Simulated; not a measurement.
`[F][GaH][ZnH]` + HI → `[F][GaH][I]` + `[ZnH2]` at 700 K and 1 bar (cleavage of the Ga–Zn bond).

Computed with an electronic-structure code on PBE0-D4/def2-TZVP structures; ΔE is electronic, products minus reactants. CCSD(T)/CBS adds triple-zeta CCSD(T) − MP2 to the extrapolated MP2 energy (def2 sets, frozen cores). def2 core potentials past Kr. For Ga, I outer-core shells are correlated without core-valence functions, which leaves a few kJ/mol of doubt a bond. Scalar relativity is left out up to krypton.

```tsv
species	CCSD(T)/CBS energy (Eh)	H − E (kJ/mol)	S (J/(mol·K))
`[F][GaH][ZnH]`	-3803.33961	90.3	393.1
HI	-298.03592	34.6	231.7
`[F][GaH][I]`	-2321.86103	67.2	373.1
`[ZnH2]`	-1779.54550	57.4	237.3
```

H − E and S are ideal-gas, rigid-rotor, harmonic terms from PBE0-D4/def2-TZVP. 1 Eh = 2625.50 kJ/mol, R = 8.31446 J/(mol·K).

**Question.** By hand: ΔE, ΔH, ΔS and ΔG.

**Answer.** ΔE = (-2321.86103) + (-1779.54550) − (-3803.33961) − (-298.03592) = -0.03100 Eh = -81.4 kJ/mol. Δ(H − E) = 67.2 + 57.4 − 90.3 − 34.6 = -0.3, so ΔH = -81.7 kJ/mol. ΔS = 373.1 + 237.3 − 393.1 − 231.7 = -14.4 J/(mol·K). ΔG = -81.7 − 700 × (-14.4)/1000 = -71.6 kJ/mol.

**Question.** By hand: the equilibrium constant, and the temperature at which ΔG would vanish if ΔH and ΔS stayed fixed.

**Answer.** log₁₀ K = −ΔG/(RT ln 10) = 5.3. ΔG = 0 at ΔH/ΔS = 5674 K, far beyond where these terms or the molecules hold.

The number of gas molecules stays the same, so ΔS is small and ΔH decides. A doubt of 5 kJ/mol in ΔE shifts log₁₀ K by 0.4 here. These are equilibria of isolated gas molecules and say nothing of rates. Largest T1 diagnostic: 0.016 (customary marks: 0.02 for closed shells, 0.045 for open ones).

Wall-clock times of runs on species here (2 to 5 atoms): PBE0-D4/def2-TZVP relaxation (4 runs), 2 to 19 s each; PBE0-D4/def2-TZVP vibrational analysis (4 runs), 3.6 to 61 s each. They ran on 2 threads of Arm Neoverse V2 (where recorded). Some hosts were shared with other jobs. The program was a development build.
